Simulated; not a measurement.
Values are calculated unless marked as measured or tabulated.
All-electron atom: Eu V in [Xe] 4f4.75 5f0.25 (fractional occupations, a model configuration). Level of theory: scalar-relativistic Kohn-Sham, BLYP, spin-polarised, spherical densities, finite nucleus; open shells are filled with parallel spins first (spin-orbit coupling, left out, can overturn this in heavy ions); Fermi nuclear charge, rms radius 5.1115 fm (a radial shooting solver on a logarithmic mesh with Libxc functionals).

Local quantities along the radius. ELF = 1/(1 + alpha^2) is the electron localisation function; alpha = (tau - tau_W)/tau_unif compares the Pauli kinetic energy density with that of the uniform gas (summed over spins); 4 pi r^2 rho is in e/bohr; r v_xc is r times the local exchange-correlation potential of spin up (hartree bohr). tau is taken from the large components.

| r (bohr) | ELF | alpha | 4 pi r^2 rho | r v_xc |
|---|---|---|---|---|
| 0.0009297 | 0.999 | 0.02386 | 3.427 | -0.1135 |
| 0.001082 | 0.999 | 0.02405 | 4.404 | -0.1205 |
| 0.00126 | 0.999 | 0.02441 | 5.641 | -0.1288 |
| 0.001467 | 0.999 | 0.02498 | 7.199 | -0.1386 |
| 0.001708 | 0.999 | 0.02579 | 9.147 | -0.1501 |
| 0.001988 | 0.999 | 0.02689 | 11.56 | -0.1634 |
| 0.002314 | 0.999 | 0.02835 | 14.53 | -0.1787 |
| 0.002694 | 0.999 | 0.03027 | 18.14 | -0.1959 |
| 0.003137 | 0.999 | 0.03277 | 22.47 | -0.2152 |
| 0.003651 | 0.999 | 0.03603 | 27.57 | -0.2367 |
| 0.004251 | 0.998 | 0.04033 | 33.48 | -0.2603 |
| 0.004949 | 0.998 | 0.04605 | 40.15 | -0.2858 |
| 0.005761 | 0.997 | 0.05378 | 47.47 | -0.3132 |
| 0.006707 | 0.996 | 0.06443 | 55.20 | -0.3419 |
| 0.007808 | 0.994 | 0.07944 | 62.98 | -0.3716 |
| 0.00909 | 0.990 | 0.1011 | 70.32 | -0.4015 |
| 0.01058 | 0.983 | 0.1334 | 76.61 | -0.4306 |
| 0.01232 | 0.968 | 0.1827 | 81.22 | -0.4580 |
| 0.01434 | 0.937 | 0.2597 | 83.64 | -0.4826 |
| 0.0167 | 0.873 | 0.3816 | 83.63 | -0.5033 |
| 0.01944 | 0.754 | 0.5709 | 81.46 | -0.5199 |
| 0.02263 | 0.584 | 0.8434 | 78.06 | -0.5331 |
| 0.02634 | 0.424 | 1.166 | 74.99 | -0.5449 |
| 0.03067 | 0.336 | 1.405 | 74.14 | -0.5604 |
| 0.0357 | 0.338 | 1.399 | 77.15 | -0.5910 |
| 0.04156 | 0.425 | 1.163 | 84.51 | -0.6486 |
| 0.04838 | 0.565 | 0.8777 | 94.91 | -0.7256 |
| 0.05632 | 0.686 | 0.6764 | 105.1 | -0.8005 |
| 0.06557 | 0.742 | 0.5890 | 111.0 | -0.8587 |
| 0.07633 | 0.723 | 0.6192 | 109.5 | -0.8934 |
| 0.08887 | 0.614 | 0.7924 | 101.2 | -0.9040 |
| 0.1026 | 0.453 | 1.098 | 90.84 | -0.8999 |
| 0.1195 | 0.343 | 1.384 | 83.76 | -0.9028 |
| 0.1391 | 0.378 | 1.283 | 84.91 | -0.9577 |
| 0.1619 | 0.538 | 0.9268 | 92.39 | -1.072 |
| 0.1885 | 0.693 | 0.6659 | 97.98 | -1.173 |
| 0.2195 | 0.748 | 0.5806 | 92.99 | -1.213 |
| 0.2555 | 0.674 | 0.6958 | 75.99 | -1.182 |
| 0.2974 | 0.422 | 1.171 | 55.10 | -1.102 |
| 0.3462 | 0.225 | 1.857 | 41.65 | -1.030 |
| 0.4031 | 0.305 | 1.509 | 40.24 | -1.099 |
| 0.4692 | 0.584 | 0.8438 | 45.19 | -1.281 |
| 0.5463 | 0.729 | 0.6100 | 46.83 | -1.376 |
| 0.636 | 0.711 | 0.6377 | 40.70 | -1.373 |
| 0.7404 | 0.569 | 0.8698 | 29.97 | -1.300 |
| 0.8619 | 0.377 | 1.286 | 20.35 | -1.204 |
| 1.003 | 0.311 | 1.488 | 14.61 | -1.139 |
| 1.168 | 0.432 | 1.147 | 11.77 | -1.126 |
| 1.36 | 0.626 | 0.7726 | 9.592 | -1.111 |
| 1.583 | 0.717 | 0.6284 | 6.973 | -1.042 |
| 1.843 | 0.673 | 0.6965 | 4.230 | -0.9171 |
| 2.146 | 0.454 | 1.097 | 2.091 | -0.7703 |
| 2.498 | 0.124 | 2.661 | 0.8514 | -0.6545 |
| 2.908 | 0.014 | 8.358 | 0.3134 | -0.5886 |
| 3.385 | 0.004 | 16.34 | 0.1334 | -0.5021 |
| 3.941 | 0.003 | 18.13 | 0.07592 | -0.4062 |
| 4.588 | 0.002 | 20.70 | 0.04587 | -0.3461 |
| 5.341 | 0.001 | 28.61 | 0.02338 | -0.3034 |
| 6.218 | 0.000 | 48.32 | 0.009097 | -0.2633 |
| 7.238 | 0.000 | 102.0 | 0.002546 | -0.2222 |
| 8.426 | 0.000 | 278.6 | 0.0004843 | -0.1810 |

On this mesh the ELF has minima near r = 0.031, 0.12, 0.35, 1.0 bohr, which separate the shells, and maxima near 0.066 (0.74), 0.22 (0.75), 0.55 (0.73), 1.6 (0.72).

Run time: the calculation behind this took 0.36 s of wall time on one thread (processor not recorded).
